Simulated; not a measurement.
Lr I, configuration [Rn] 5f14 7s2 7p1 (the NIST ground configuration). Method: Dirac Kohn-Sham, PBE, spin-unpolarised, spherical densities, finite nucleus; open shells fill j = l - 1/2 first; Fermi nuclear charge, rms radius 5.95 fm (estimated from 0.836 A^(1/3) + 0.57 fm); computed with a radial shooting solver on a logarithmic mesh with Libxc functionals.

Normalised radial functions P(r) = r R(r) (large component), r in bohr:

| r | 5f7/2 | 7s1/2 |
|---|---|---|
| 0.001307 | 0.0000 | 0.0349 |
| 0.001814 | 0.0000 | 0.0403 |
| 0.002518 | 0.0000 | 0.0449 |
| 0.003496 | 0.0000 | 0.0476 |
| 0.004853 | 0.0000 | 0.0464 |
| 0.006736 | 0.0001 | 0.0387 |
| 0.009352 | 0.0002 | 0.0220 |
| 0.01298 | 0.0006 | -0.0046 |
| 0.01802 | 0.0021 | -0.0376 |
| 0.02502 | 0.0063 | -0.0646 |
| 0.03473 | 0.0183 | -0.0644 |
| 0.04821 | 0.0491 | -0.0186 |
| 0.06692 | 0.1185 | 0.0582 |
| 0.0929 | 0.2483 | 0.0962 |
| 0.129 | 0.4305 | 0.0204 |
| 0.179 | 0.5719 | -0.1109 |
| 0.2485 | 0.4865 | -0.0942 |
| 0.345 | 0.0446 | 0.1061 |
| 0.4789 | -0.5977 | 0.1700 |
| 0.6648 | -1.0335 | -0.0822 |
| 0.9229 | -1.0237 | -0.2907 |
| 1.281 | -0.7266 | -0.1109 |
| 1.779 | -0.4002 | 0.3052 |
| 2.469 | -0.1746 | 0.5916 |
| 3.427 | -0.0597 | 0.5806 |
| 4.758 | -0.0147 | 0.3584 |
| 6.605 | -0.0023 | 0.1361 |
| 9.169 | -0.0002 | 0.0295 |
| 12.73 | 0.0000 | 0.0030 |

5f7/2: eigenvalue -12.185 eV, 1 radial node at r = 0.353 bohr, <r> = 1.01 bohr, 90 % of the charge inside 1.61 bohr. 7s1/2: eigenvalue -6.075 eV, 6 radial nodes at r = 0.0123, 0.0525, 0.136, 0.294, 0.611, 1.41 bohr, <r> = 3.37 bohr, 90 % of the charge inside 4.96 bohr.

Timing: the run behind this needed 0.39 s of wall time on one thread (processor not recorded).
